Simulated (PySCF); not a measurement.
A PySCF script (with the pyscf-properties extension) for the NMR shieldings of `C=C[BH2-][S@+](C)CCC#N`, C$_{6}$H$_{12}$BNS, on a GFN2-xTB geometry:

```python
import basis_set_exchange as bse
import numpy as np
from pyscf import gto, dft
from pyscf.prop import nmr

atoms = """
C     2.005560   -1.829846    1.002420
C     1.915311   -0.958387    0.006744
B     1.573671    0.586034    0.155258
S    -0.047930    0.900109   -1.010374
C    -0.305442    2.672972   -0.713781
C    -1.390274    0.263617    0.068756
C    -1.390682   -1.262008    0.045929
C    -2.402482   -1.771218    0.935747
N    -3.209610   -2.157208    1.646383
H     1.828561   -1.533045    2.025450
H     2.278705   -2.866551    0.860723
H     2.120304   -1.332209   -0.994891
H     2.377311    1.297368   -0.354304
H     1.207110    0.936446    1.230551
H     0.415643    3.204878   -1.325703
H    -1.314407    2.945346   -1.008064
H    -0.129543    2.893748    0.334374
H    -1.207602    0.631068    1.079054
H    -2.334256    0.662095   -0.306320
H    -0.410309   -1.634828    0.368639
H    -1.588559   -1.631438   -0.964141
"""
names = dict.fromkeys(["C", "B", "S", "N", "H"], "pcSseg-1")
basis = {el: gto.basis.parse(bse.get_basis(n, elements=[el], fmt="nwchem")) for el, n in names.items()}
mol = gto.M(atom=atoms, basis=basis, charge=0, verbose=0)
mf = dft.RKS(mol, xc="PBE0")
mf.grids.level = 2
mf.grids.alignment = dft.numint.BLKSIZE   # the property module wants whole blocks of grid points
mf.conv_tol = 1e-9
mf.kernel()

calc = nmr.RKS(mf)   # GIAO
C = mf.mo_coeff
Co = C[:, mf.mo_occ > 0]
resp = mf.gen_response(singlet=True, hermi=2)
def vind(x):   # induced exchange potential for any number of trial vectors
    d = np.einsum("pi,xij,qj->xpq", C, 2 * x.reshape(-1, C.shape[1], Co.shape[1]), Co, optimize=True)
    return np.einsum("xpq,pi,qj->xij", resp(d - d.transpose(0, 2, 1)), C, Co, optimize=True).ravel()
mo1, _ = nmr.rhf.solve_mo1(calc, with_cphf=vind)
sigma = calc.kernel(mo1)
for i, s in enumerate(sigma):   # ppm
    print("%2d %-2s %9.2f" % (i, mol.atom_pure_symbol(i), np.trace(s) / 3))
```

Q: What are the results?

A: 
```
 0 C      52.55
 1 C      28.75
 2 B     108.56
 3 S     515.94
 4 C     157.45
 5 C     136.86
 6 C     171.63
 7 C      65.34
 8 N     -33.94
 9 H      25.68
10 H      25.83
11 H      24.89
12 H      28.51
13 H      29.17
14 H      29.36
15 H      29.72
16 H      29.43
17 H      29.09
18 H      28.98
19 H      26.87
20 H      29.81
```

These numbers come from an equivalent density-fitted implementation of the same equations, which agrees with the script to about 0.01 ppm for H and up to a few tenths of a ppm for heavy atoms, so last digits may differ.

Size and cost of the density-fitted run: 220 basis functions, 80 s wall time on 1 thread of an Arm Neoverse N1, shared host; peak memory 0.9 GiB.
